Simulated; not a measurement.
The structure below was handed to an optimiser as a first guess. B4Si2, start arrangement: planar triangle, atoms in the order Si-B-B-B-B-Si.

```xyz
6

Si    -1.9248    -1.1132     0.0000
B      0.0000    -1.1132     0.0000
B      1.9248    -1.1132     0.0000
B      0.9624     0.5614     0.0000
B      0.0000     2.2167     0.0000
Si    -0.9624     0.5614     0.0000
```
Charge 0, spin multiplicity 1.

Question: Describe the outcome of relaxing it with B3LYP (VWN5)-D3(BJ)/def2-TZVP, restricted as run.

Answer: After 28 energy evaluations the energy has fallen by 131.6 kcal/mol and the atoms rearrange to a network that is planar, 9 bonds (1 B with 2 neighbours, 2 B with 3 neighbours, 1 B with 4 neighbours, 1 Si with 2 neighbours, 1 Si with 4 neighbours). Against the start: No longer counted as bonds: B2–B4 (1.93 → 3.13 Å), B4–Si6 (1.92 → 3.00 Å). Newly counted as bonds: B3–B5 (3.85 → 1.88 Å), B3–Si6 (3.34 → 2.21 Å). The end point (Cs): minimum.

Final geometry:
```xyz
6

Si    -2.0124    -1.6494     0.1424
B     -0.1731    -1.2991     0.0647
B      1.0106    -0.1962    -0.0241
B      1.8314     1.0938    -0.1105
B      0.4386     1.5919    -0.0863
Si    -1.0950     0.4589     0.0137
```

Another start of this set ends 25.1 kcal/mol lower at this level (planar, 9 bonds (2 B with 3 neighbours, 2 B with 4 neighbours, 2 Si with 2 neighbours); C2h). The multiplicity was held at 1; other spin states were not compared, and one may lie lower. Bonds are judged by distance (1.2 times the sum of covalent radii, 1.32 for bridging hydrogen, 1.5 where pieces are held stiffly; atoms across a flat four-ring of two O, N, S or halogen bridges, and doubly bridged s-block atoms, are not joined).
